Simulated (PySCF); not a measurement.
**Substituent effects on chemical shifts**

Parent skeleton `[CH2:1]=[N:2][SiH2:3][N:4]([CH3:5])[SiH3:6]`; one hydrogen on atom 1 is replaced by X. Hydrogens on one atom are averaged.

- GFN2-xTB geometry
- σ from GIAO-PBE0/pcSseg-1
- code: PySCF
- non-relativistic, one computed conformer, averaged over atoms made equivalent by symmetry, fast rotation or ring inversion, no solvent

References, each an isolated molecule treated in the same way: TMS for ¹³C (186.93 ppm), ²⁹Si (349.16 ppm), ¹H (31.72 ppm); NH3 for ¹⁵N (267.73 ppm).

Parent (X = H): C1 173.9, N2 428.7, Si3 -29.8, N4 0.8, C5 34.1, Si6 -54.5, H(C1) 8.83, H(Si3) 5.26, H(C5) 2.89 ppm. Effects are Δδ = δ(X) − δ(H), positive for deshielding.

Q: Give Δδ (ppm) for X = COCH3, CH3, CH=NMe, allyl, CONH2, N=CH2, CH2CN, CHF2.

A: 
```csv
X,SMILES,C1,N2,Si3,N4,C5,Si6,H(C1),H(Si3),H(C5)
COCH3,CC(=O)/C=N/[SiH2]N(C)[SiH3],-0.1,-12.9,-2.1,+9.1,+0.0,+5.0,-0.60,+0.12,+0.16
CH3,C/C=N\[SiH2]N(C)[SiH3],+3.1,-50.7,-18.9,+11.4,-0.9,+4.0,-0.20,+0.05,+0.19
CH=NMe,C/N=C/C=N/[SiH2]N(C)[SiH3],+3.4,-14.1,-4.7,+10.7,-1.0,+3.7,-0.11,+0.05,+0.22
allyl,C=CC/C=N\[SiH2]N(C)[SiH3],+7.6,-55.7,-16.5,-6.9,-0.4,+4.5,-0.19,+0.20,-0.09
CONH2,CN([SiH3])[SiH2]/N=C\C(N)=O,-10.1,+22.2,-6.8,+5.5,-1.9,-0.8,-0.51,+0.15,-0.11
N=CH2,C=N/C=N/[SiH2]N(C)[SiH3],-12.4,-140.6,-2.9,-1.0,-0.4,+7.1,+0.09,-0.01,-0.09
CH2CN,CN([SiH3])[SiH2]/N=C/CC#N,-7.1,-31.8,-4.2,+13.4,-0.6,+5.3,-0.31,-0.10,+0.19
CHF2,CN([SiH3])[SiH2]/N=C\C(F)F,+3.2,-26.1,-9.5,-3.1,-1.1,+5.7,-0.05,+0.13,-0.08
```

Q: Which position responds most, and to which substituents?

A: N2: from -140.6 ppm with N=CH2 to +22.2 ppm with CONH2.

Experimental scales use liquid or dissolved standards, which lie at an offset from isolated NH3 (liquid NH3: subtract about 20 ppm). Unscaled 15N shifts of sp2 nitrogen come out 20 to 40 ppm too high even then.

Cost: 9 timed runs behind this (PBE0/pcSseg-1 NMR shielding; inputs of 16 to 23 atoms) took 40 s to 2.1 min of wall time each (median 1.7 min), on one thread of Arm Neoverse N1. The hosts were shared, so the times are rough.
